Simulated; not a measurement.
Consider the substitution at a C–O bond: `CC(=N)O[SiH2]O` + NH₃ → `CC(=N)N` + `O[SiH2]O`.

Gas-phase electronic energies from the program, PBE0-D4/def2-TZVP geometries. CBS: MP2 limit from def2 TZ/QZ plus the TZ coupled-cluster correction, frozen cores. This one scheme is used for every species. DFT in def2-TZVPP. One conformer a species, not always the lowest.

| level | ΔE (eV) |
| --- | --- |
| PBE-D4 | 0.08 |
| B2PLYP | 0.06 |
| HF/def2-QZVPP | 0.05 |
| SCS-MP2/def2-QZVPP | 0.08 |

Problem. What does CCSD(T)/CBS give? (An estimate is asked.)

Solution. Computed: +0.11 eV. The listed levels differ from it by -0.03, -0.05, -0.06, -0.03 eV.

Largest T1 diagnostic among the species: 0.013.

The D4 term adds +0.08 eV with B3LYP and +0.05 eV with PBE0; it sums over pairs of atoms, weighted by their polarisabilities, and B3LYP, whose exchange is more repulsive, gets the larger term. In def2-TZVPP, CCSD(T) changes the Hartree–Fock value by +0.08 eV (the triples alone add +0.02 eV) and MP2 changes it by +0.05 eV.

B3LYP here is the variant with VWN-RPA as its local correlation; programs differ in this.

CCSD(T)/CBS has its own doubt, a few kJ/mol and more with outer-core shells, so smaller differences from it don't rank the levels.

Wall times of runs on species here (4 to 13 atoms): PBE0-D4/def2-TZVPP single point (4 runs), 0.46 to 3 s each on 2 to 4 threads, plus one NVIDIA H100 GPU for one of the runs; PBE0-D4/def2-TZVP vibrational analysis (3 runs), 7.5 s to 2.1 min each on 2 to 4 threads. They ran on AMD EPYC 7R13 or Arm Neoverse V1. The hosts and some GPUs were shared with other jobs. The program was a development build.
